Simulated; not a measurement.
Z-matrix (Å, degrees):
```
C
C 1 1.3612
H 2 1.0812 1 129.66
H 1 1.0918 2 123.34 3 12.63
Si 2 1.7920 3 144.96 1 140.24
H 5 1.4996 2 112.98 3 -30.46
Si 1 1.9879 4 117.46 2 177.55
H 7 1.5289 1 96.56 4 59.26
```
Charge 0, multiplicity 1.

Level of theory: the program with frozen-core CCSD(T)/cc-pVTZ // PBE0-D4/def2-TZVP.

The HF energy comes out as -655.84916 Ha and the MP2 correlation energy is -0.54613 Ha.

**Question.** Estimate the CCSD correlation energy, the (T) correction, the total energy and the T1 diagnostic.

**Answer.** 
The CCSD correlation energy is -0.58238 Ha and the (T) correction is -0.03291 Ha. The CCSD(T) total energy comes out as -656.46445 Ha and the T1 diagnostic comes out as 0.020.
